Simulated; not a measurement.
`[NH2][In]([F])[SH]` + CH₃OH → `C[O][In]([F])[SH]` + NH₃  (ligand exchange at the In–N bond)

Isolated molecules relaxed with PBE0-D4/def2-TZVP; ΔE leaves out vibrations. CCSD(T)/CBS adds triple-zeta CCSD(T) − MP2 to the extrapolated MP2 energy (def2 sets, frozen cores). This one scheme is used for every species. DFT in def2-TZVPP. def2 core potentials past Kr. For In outer-core shells are correlated without core-valence functions, which leaves a few kJ/mol of doubt a bond. One conformer a species, not always the lowest.

| level | ΔE (kcal/mol) |
| --- | --- |
| ωB97X-V | -2.2 |
| PBE0 | -1.2 |
| HF/def2-TZVPP | -1.7 |
| CCSD/def2-TZVPP | -1.7 |
| HF/def2-QZVPP | -1.9 |
| MP2/def2-QZVPP | -2.1 |
| SCS-MP2/def2-QZVPP | -2.3 |
| MP2/CBS(def2) | -2.1 |

Q: What does CCSD(T)/CBS give? (An estimate is asked.)

A: the program gave: -2.3 kcal/mol. The listed levels differ from it by 0.1, 1.1, 0.6, 0.6, 0.4, 0.2, 0.0, 0.2 kcal/mol.

Largest T1 diagnostic among the species: 0.016.

From PBE to PBE0 (25 % exact exchange), in def2-TZVPP and without D4, ΔE moves by +1.0 kcal/mol.

CCSD(T)/CBS has its own doubt, a few kJ/mol and more with outer-core shells, so smaller differences from it don't rank the levels.

Wall times of runs on species here (4 to 9 atoms): PBE0-D4/def2-TZVPP single point (4 runs), 0.46 to 3.2 s each; PBE0-D4/def2-TZVP vibrational analysis (3 runs), 7.5 s to 2 min each. They ran on 2 to 4 threads of AMD EPYC 7R13 or Intel Xeon at 2.8 GHz (where recorded). Some hosts were shared with other jobs. The program was a development build.
